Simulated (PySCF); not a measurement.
Estimate the missing entries of this data sheet.

Compound: 3-chloropyridine, C5H4ClN.
Structure used (PBE0-D3(BJ)/def2-SVP), in Å, numbered top down from 1:
```
atom  x, y, z in Å
Cl1    2.872    0.916   -0.090
C2     1.257    0.304   -0.043
C3     0.168    1.170   -0.018
C4    -1.107    0.612    0.021
C5    -1.229   -0.777    0.032
N6    -0.184   -1.600    0.007
C7     1.034   -1.076   -0.030
H8     0.323    2.251   -0.028
H9    -1.994    1.248    0.042
H10   -2.219   -1.245    0.062
H11    1.887   -1.764   -0.050
```

```csv
property,level,value
point group,PBE0-D3(BJ)/def2-SVP,Cs
"rotational constants A, B, C",PBE0-D3(BJ)/def2-SVP,?
dipole moment,CAM-B3LYP/def2-SVPD,?
HOMO energy,CAM-B3LYP/def2-SVPD,?
LUMO energy,CAM-B3LYP/def2-SVPD,-0.16 eV
lowest singlet excitation,TDDFT CAM-B3LYP/def2-SVPD,?
strongest line among the 10 lowest singlet transitions,TDDFT CAM-B3LYP/def2-SVPD,"S7 at 7.20 eV (172 nm, f = 0.430)"
lowest triplet excitation (Tamm–Dancoff),TDA CAM-B3LYP/def2-SVPD,4.08 eV
static isotropic polarisability,CAM-B3LYP/def2-SVPD,76.4 au
vertical ionisation energy,ΔSCF CAM-B3LYP/def2-SVPD,?
electronic spatial extent ⟨r²⟩ about the centre of nuclear charge,CAM-B3LYP/def2-SVPD,?
13C chemical shifts (computed TMS as zero) by class,GIAO PBE0/pcSseg-1,"155.6 (C7), 152.9 (C5), 142.8 (C2), 141.3 (C3), 128.9 (C4) ppm"
1H chemical shifts (computed TMS as zero) by class,GIAO PBE0/pcSseg-1,?
"isotropic shieldings of nuclei other than C and H, by class",GIAO PBE0/pcSseg-1,"-102 (N6), 733 (Cl1) ppm"
```

The electronic properties come from PySCF, for the isolated species, density fitting.

**Question.** The vertical ionisation energy?

**Answer.** 9.57 eV.

**Question.** The electronic spatial extent ⟨r²⟩ about the centre of nuclear charge?

**Answer.** 867 bohr².

**Question.** The 1H chemical shifts (computed TMS as zero) by class?

**Answer.** 8.72 (H11), 8.61 (H10), 7.64 (H8), 7.19 (H9) ppm.

**Question.** The lowest singlet excitation?

**Answer.** 5.01 eV (247 nm, f = 0.005).

**Question.** What is the HOMO energy?

**Answer.** -8.79 eV.

**Question.** The rotational constants A, B, C?

**Answer.** 5.871, 1.604, 1.260 GHz.

**Question.** What is the dipole moment?

**Answer.** 2.10 D.

No computed singlet falls in the visible range (750 to 380 nm, 1.65 to 3.26 eV); S1 lies 1.75 eV above its blue end. The principal polarisabilities are 46.6, 78.6 and 103.9 au; their mean is the isotropic value. The 10 singlets span 5.01 to 7.60 eV, and their oscillator strengths add up to 0.95. A dipole of 2.10 D is allowed in Cs, and pure rotational transitions are dipole-allowed.

Wall times with 11 atoms in the input: PBE0/pcSseg-1 NMR shielding, 12 s; PBE0-D3(BJ)/def2-SVP geometry optimisation, 26 s; TDDFT CAM-B3LYP/def2-SVPD, 2.1 min. They ran on one thread (processor not recorded). This isn't a like-for-like benchmark.
